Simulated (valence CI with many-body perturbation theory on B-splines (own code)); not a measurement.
**Which ion has this spectrum?**

A relativistic CI+MBPT calculation for an atom or ion with 6 electrons gives these levels (× 10³ cm⁻¹):

| J | Parity | E | g |
| --- | --- | --- | --- |
| 0 | even | 0.00 |  |
| 1 | even | 60231 | 1.44 |
| 2 | even | 60333 | 1.08 |
| 2 | odd | 64551 | 1.43 |
| 1 | odd | 65729 | 1.10 |
| 2 | even | 121264 | 1.26 |
| 0 | even | 122125 |  |
| 2 | odd | 124558 | 1.51 |
| 3 | odd | 124896 | 1.25 |
| 0 | odd | 125959 |  |
| 2 | odd | 126236 | 1.00 |
| 1 | odd | 126237 | 1.28 |
| 1 | odd | 126300 | 1.22 |
| 2 | even | 130809 | 1.26 |

The energies are calculated, and their last digits are not significant.

Which is it?
A. Lr97+
B. Db99+
C. Rf98+
D. Md95+

C. Rf98+, ground level (2s^2 2p1/2^2) J=0.

Run time: the run behind this took 2.7 min of wall time on one thread of Arm Neoverse V1. The host was shared, so the time is rough.
